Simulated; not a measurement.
`CC(C)B(F)F` + CH₃OH → `COB(F)F` + propane  (ligand exchange at a B–C bond)

Isolated molecules relaxed with PBE0-D4/def2-TZVP; ΔE leaves out vibrations. CBS: MP2 limit from def2 TZ/QZ plus the TZ coupled-cluster correction, frozen cores. This one scheme is used for every species. Each species was taken in one conformer, which may not be the lowest.

```tsv
species	HF/def2-TZVPP energy (Eh)
`CC(C)B(F)F`	-341.52678
CH₃OH	-115.09501
`COB(F)F`	-338.36788
`CCC`	-118.31060
```

Question: Work out ΔE.

Answer: ΔE = (-338.36788) + (-118.31060) − (-341.52678) − (-115.09501) = -0.05669 Eh = -35.6 kcal/mol. CCSD(T)/CBS gives -30.7 kcal/mol.

Largest T1 diagnostic among the species: 0.012.

At CCSD(T), def2-SVP lies −4.0 kcal/mol from the extrapolated value and def2-TZVPP −0.5 kcal/mol. From BLYP to BHLYP (50 % exact exchange), in def2-TZVPP and without D4, ΔE moves by −1.4 kcal/mol.

Wall times of runs on species here: PBE0-D4/def2-TZVP vibrational analysis (4 runs), 29 s to 2.8 min each. They ran on 2 to 4 threads of Arm Neoverse V2 (where recorded). Some shared hosts; development build.
